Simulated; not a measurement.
Reactions of C2H5GeNO (`[GeH3][CH]1N=CO1`).

Isolated molecules relaxed with PBE0-D4/def2-TZVP; ΔE leaves out vibrations. CBS: MP2 limit from def2 TZ/QZ plus the TZ coupled-cluster correction, frozen cores. This one scheme is used for every species. Functionals use def2-TZVPP. For As, Br, Ge, Se outer-core shells are correlated without core-valence functions, which leaves a few kJ/mol of doubt a bond. Scalar relativity is left out up to krypton. One conformer a species, not always the lowest.

```
                                                                   reaction  CCSD/CBS(def2) (kJ/mol)  B2PLYP (kJ/mol)  PBE0-D4 (kJ/mol)
        `[GeH3][CH]1N=CO1` + `[GeH3][SeH]` → `[GeH3][Se][GeH3]` + `C1=NCO1`                      -81              -80               -84
      `[GeH3][CH]1N=CO1` + `N[SiH](O)F` → `O[SiH](F)[NH][GeH3]` + `C1=NCO1`                      -26              -26               -24
                        `[GeH3][CH]1N=CO1` + H₂O → `[OH][GeH3]` + `C1=NCO1`                      -34              -43               -34
  `[GeH3][CH]1N=CO1` + `NC1=C[SiH2]1` → `[GeH3][NH]C1=C[SiH2]1` + `C1=NCO1`                      -29              -28               -24
`[GeH3][CH]1N=CO1` + `C[SiH2]C(F)Br` → `F[CH]([GeH3])Br` + `C[SiH2]C1N=CO1`                        5                3                 4
                `[GeH3][CH]1N=CO1` + `O[AsH2]` → `O[AsH][GeH3]` + `C1=NCO1`                      -50              -53               -57
         `[GeH3][CH]1N=CO1` + `CO[SiH2]S` → `CO[SiH2][S][GeH3]` + `C1=NCO1`                      -70              -69               -76
```

Q: Give the CCSD(T)/CBS values in the same order. (Estimate.)

A: The calculation gave: -80, -24, -31, -28, 5, -48, -70 kJ/mol.

Largest T1 diagnostic: 0.015, for `C1=NCO1`.

Wall-clock times of runs on species here (3 to 13 atoms): PBE0-D4/def2-TZVPP single point (17 runs), 0.2 to 6.5 s each on 2 to 4 threads, plus one NVIDIA H100 GPU for one of the runs; PBE0-D4/def2-TZVP vibrational analysis (13 runs), 0.8 s to 9.8 min each on 2 to 4 threads, plus one NVIDIA H100 GPU for 2 of the runs. They ran on various AMD EPYC, Arm Neoverse and Intel Xeon processors (where recorded). Some hosts and some GPUs were shared, so the times are rough. The program was a development build.
